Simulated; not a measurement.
The gradient vanishes at this geometry of C2H8FSi2 (charge +1) (point group C1).

```xyz
13

Si    -1.7284     0.9831     0.3292
F      2.5505    -1.3216     1.1102
C      0.9406     0.3870    -0.6219
Si     1.7178    -1.1816    -0.2211
C     -0.2506    -0.2895     0.1677
H     -2.0803     1.3204    -1.0759
H     -2.8134     0.2819     1.0633
H     -1.1577     2.1388     1.0706
H      1.3444     1.2724    -0.1198
H      0.6976     0.5798    -1.6716
H      1.5023    -2.4705    -0.9080
H     -0.7041    -1.1579    -0.3457
H     -0.0187    -0.5424     1.2231
```
Charge +1, spin multiplicity 1.

**Question.** Minimum or saddle, according to PBE-D3(BJ)/def2-TZVP, restricted?

**Answer.** Minimum. Modes (cm⁻¹): 46, 121, 155, 177, 217, 261, 492, 529, 575, 648, 666, 740 (the lowest ones). The finite-difference Hessian keeps the D3 coordination weights fixed. Another start of this set ends 1.34 eV lower at this level (bonds 5 C–H, 3 C–Si, 1 F–Si, 4 H–Si, 1 Si–Si; C1).
